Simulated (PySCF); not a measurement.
Order these species by their calculated properties.

All species are isolated and taken at one optimised geometry, non-relativistic unless stated. Electronic properties by PySCF.

The conformers computed, where there is a choice (atom-mapped SMILES and torsion angles):
- `[CH3:1][O:2][P:3](=[O:4])([O:5][CH3:6])[O:7][CH3:8]`: C1–O2–P3–O4 -42°, O2–P3–O5–C6 81°, O2–P3–O7–C8 -170°
- `[CH2:1]=[C:2]([CH2:3][Cl:4])[SiH2:5][GeH2:6][O:7][SiH3:8]`: C1–C2–C3–Cl4 134°, C1–C2–Si5–Ge6 -99°, C2–Si5–Ge6–O7 25°, Si5–Ge6–O7–Si8 1°
- `[CH2:1]=[CH:2][CH2:3][Si@H:4]([SiH3:5])[O:6][SiH3:7]`: C1–C2–C3–Si4 97°, C2–C3–Si4–Si5 60°, C3–Si4–O6–Si7 75°
- `[CH3:1][CH:2]([CH3:3])[O:4][GeH2:5][NH2:6]`: C1–C2–O4–Ge5 -157°, C2–O4–Ge5–N6 156°, H–N6–Ge5–O4 72°, H–N6–Ge5–O4 -55°

The conformers of `O=C1CCCCC1(F)F` aren't listed.

(1) Rank by HOMO–LUMO gap, lowest first (CAM-B3LYP/def2-SVPD at PBE0-D3(BJ)/def2-SVP geometries).
A. `C=C(CCl)[SiH2][GeH2][O][SiH3]`
B. `COP(=O)(OC)OC`
C. `C(C[Si@@H](O[SiH3])[SiH3])=C`
D. `[NH2][GeH2][O]C(C)C`

(2) By how much do the two ends of that ranking differ?

(3) Rank by lowest singlet excitation, highest first (TDDFT CAM-B3LYP/def2-SVPD at PBE0-D3(BJ)/def2-SVP geometries).
A. `CC(C)[O][GeH2][NH2]`
B. `C=C(CCl)[SiH2][GeH2][O][SiH3]`
C. `[SiH3]O[Si@H](CC=C)[SiH3]`
D. `COP(=O)(OC)OC`

(4) By how much do the two ends of that ranking differ?

(5) Rank by HOMO energy, highest first (CAM-B3LYP/def2-SVPD at PBE0-D3(BJ)/def2-SVP geometries).
A. `C(C=C)[Si@@H](O[SiH3])[SiH3]`
B. `COP(=O)(OC)OC`
C. `O=C1CCCCC1(F)F`
D. `C=C(CCl)[SiH2][GeH2][O][SiH3]`
E. `CC(C)[O][GeH2][NH2]`

(6) Rank by vertical ionisation energy, highest first (ΔSCF CAM-B3LYP/def2-SVPD at PBE0-D3(BJ)/def2-SVP geometries).
A. `C=CC[Si@H]([SiH3])O[SiH3]`
B. `O=C1CCCCC1(F)F`
C. `C=C(CCl)[SiH2][GeH2][O][SiH3]`
D. `COP(=O)(OC)OC`
E. `CC(C)[O][GeH2][NH2]`

(7) By how much do the two ends of that ranking differ?

(8) Rank by static isotropic polarisability, lowest first (CAM-B3LYP/def2-SVPD at PBE0-D3(BJ)/def2-SVP geometries).
A. `P(=O)(OC)(OC)OC`
B. `O=C1CCCCC1(F)F`
C. `C=CC[Si@H]([SiH3])O[SiH3]`
D. `C([O][GeH2][NH2])(C)C`

(9) Rank by electronic spatial extent ⟨r²⟩ about the centre of nuclear charge, highest first (CAM-B3LYP/def2-SVPD at PBE0-D3(BJ)/def2-SVP geometries).
A. `COP(=O)(OC)OC`
B. `[SiH3]O[Si@@H]([SiH3])CC=C`
C. `CC(C)[O][GeH2][NH2]`
D. `C=C(CCl)[SiH2][GeH2][O][SiH3]`

(10) By how much do the two ends of that ranking differ?

Answers

(1) A (8.73 eV), C (9.17 eV), D (10.01 eV), B (11.09 eV).

(2) By 2.36 eV, between `COP(=O)(OC)OC` and `C=C(CCl)[SiH2][GeH2][O][SiH3]`.

(3) D (8.10 eV), A (6.70 eV), C (6.32 eV), B (5.87 eV).

(4) By 2.23 eV, between `COP(=O)(OC)OC` and `C=C(CCl)[SiH2][GeH2][O][SiH3]`.

(5) A (-8.47 eV), D (-8.74 eV), E (-8.95 eV), C (-9.15 eV), B (-9.98 eV).

(6) D (10.80 eV), B (9.99 eV), E (9.64 eV), C (9.33 eV), A (9.11 eV).

(7) By 1.69 eV, between `COP(=O)(OC)OC` and `C=CC[Si@H]([SiH3])O[SiH3]`.

(8) B (71.2 au), A (73.2 au), D (80.7 au), C (121.6 au).

(9) D (2275 bohr²), B (1615 bohr²), C (1170 bohr²), A (1142 bohr²).

(10) By 1133 bohr², between `C=C(CCl)[SiH2][GeH2][O][SiH3]` and `COP(=O)(OC)OC`.

Run times: 5 timed runs behind this (TDDFT CAM-B3LYP/def2-SVPD; inputs of 17 to 19 atoms) took 3.7 to 14 min of wall time each (median 5.2 min), on one thread of Arm Neoverse V1 (where recorded). Some hosts were shared with other jobs, which can slow a run.
